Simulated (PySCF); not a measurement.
# Static response to an electric field

Compound: dimethyl oxalate, C4H6O4.
Geometry (PBE0-D3(BJ)/def2-SVP, Å), atoms numbered from 1 in this order:
```xyz
14
C4H6O4 angstrom
C     -2.9636   -0.1396   -0.1626
O     -1.6245   -0.0645   -0.6221
C     -0.6957   -0.0347    0.3199
O     -0.8989   -0.0670    1.5007
C      0.6963    0.0505   -0.3189
O      0.8988    0.1048   -1.4990
O      1.6266    0.0531    0.6223
C      2.9657    0.1241    0.1620
H     -3.2020    0.7185    0.4828
H     -3.5958   -0.1335   -1.0572
H     -3.1246   -1.0626    0.4141
H      3.5993    0.0948    1.0552
H      3.1948   -0.7243   -0.4997
H      3.1349    1.0560   -0.3976
```

Level: CAM-B3LYP/def2-SVPD (PySCF), static field, nuclei fixed, core orbitals frozen in the response. The polarisability tensor in these axes (au):

```
x   79.11  1.48  2.47
y    1.48 46.38 -0.40
z    2.47 -0.40 63.72
```

What are the eigenvalues, a third of the trace, and Δα (Δα² = ½Σ(αi − αj)² over the three pairs)?

Principal values 46.30, 63.35 and 79.55 au; mean 63.07 au = 9.35 Å³ = 10.40 × 10⁻⁴⁰ C²·m²/J; Δα = 28.80 au (46 % of the mean).

What is the dipole moment?

0.05 D at this geometry.

Traceless (Buckingham) quadrupole moment about the centre of nuclear charge: eigenvalues?

-19.79, -1.07, 20.86 D·Å. The electronic extent ⟨r²⟩ about the same centre is 1108 bohr², a root-mean-square distance of 2.24 Å for the 62 electrons.

In TDDFT the mean static polarisability is Σ f/ω² over all singlet excitations (ω in hartree). How much of it do the 10 lowest give? Their energies (eV) and oscillator strengths: 4.43, 0.0002; 5.92, 0.0000; 6.83, 0.0000; 7.11, 0.1674; 7.49, 0.0004; 7.83, 0.0000; 7.91, 0.0000; 8.51, 0.0722; 8.69, 0.0403; 8.72, 0.0016.

They add up to 3.61 au, 5.7 % of the 63.07 au; the largest single term is 2.45 au, from the state at 7.11 eV. Terms in order: 0.01, 0.00, 0.00, 2.45, 0.00, 0.00, 0.00, 0.74, 0.40, 0.02 au. Higher excitations give the rest. The strengths listed sum to 0.282.

Find the Langevin capture rate constant for H3O+ (19.018 u) meeting this molecule (118.027 u), k = 2.342 × 10⁻⁹ cm³/s × √(α in Å³ / reduced mass in u).

The reduced mass is 16.38 u, so k = 1.77 × 10⁻⁹ cm³/s.

What molar refraction does this α imply?

Lorentz–Lorenz: R = (4π/3)N_A α = 2.5225 cm³/(mol·Å³) × 9.35 Å³ = 23.6 cm³/mol, in the limit of long wavelengths.

The structure is a single PBE0-D3(BJ)/def2-SVP conformer in the gas phase; no vibrational or solvent corrections.

The run behind these numbers computed excited states and ΔSCF ions as well. Hardware: one thread, Intel Xeon Platinum 8488C (x86_64), no GPU, shared host with 192 logical CPUs at a one-minute load of 55. Cost: 2.9 min of wall time, 1.0 GiB resident at most.
